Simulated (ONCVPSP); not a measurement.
Transferability test, ONCV potential for U

```json
{
 "Element": "U",
 "Generator": "ONCVPSP 4.0.1",
 "Type": "optimised norm-conserving Vanderbilt (ONCV)",
 "Functional": "PBEsol",
 "Relativity": "scalar-relativistic",
 "Frozen core": "[Xe] 4f14 5d10",
 "Valence charge": "14",
 "Reference configuration": "5f2 6s2 6p6 6d2 7s2",
 "Partial waves": "6s+7s: rc 2.55 bohr, ncon 3, nbas 6, qcut 6.3 1/bohr, 3 projectors, debl 3.9 Ha; 6p: rc 2.10 bohr, ncon 4, nbas 7, qcut 4.1 1/bohr, 2 projectors, debl 4 Ha; 6d: rc 3.70 bohr, ncon 4, nbas 9, qcut 4.7 1/bohr, 2 projectors, debl 3.4 Ha; 5f: rc 1.35 bohr, ncon 5, nbas 9, qcut 9.5 1/bohr, 2 projectors, debl 3.6 Ha",
 "Local potential": "polynomial inside 1.35 bohr (lpopt 4, dvloc0 0 Ha)",
 "Core correction": "none"
}
```

Energies are relative to the spin-unpolarised reference configuration 5f2 6s2 6p6 6d2 7s2; without spin polarisation the order of configurations can differ from experiment. Not all tests gave a result: 1 of 4 tests not solved or not reliable.

| valence configuration | charge | ΔE all-electron (eV) | error AE − PS (meV) |
| --- | --- | --- | --- |
| 5f3 6s2 6p6 6d1 7s2 | 0 | -2.155 | -63 |
| 5f3 6s2 6p6 6d1 7s1 | +1 | 4.591 | -54 |
| 5f3 6s2 6p6 6d1 7s0 | +2 | 16.624 | -44 |

Levels in the configuration 5f3 6s2 6p6 6d1 7s1:

| level | all-electron (eV) | pseudo (eV) |
| --- | --- | --- |
| 5f | -9.416 | -9.430 |
| 6s | -54.010 | -53.847 |
| 6p | -29.346 | -29.344 |
| 6d | -7.906 | -7.934 |
| 7s | -9.325 | -9.311 |

Note: no bound ghost flagged; GHOST(+) flagged for s at 60.2 eV, d at 136.8 eV, p at 144.0 eV.

Cost: the ONCVPSP run behind this needed 8.2 s (wall time) on one thread (processor not recorded).
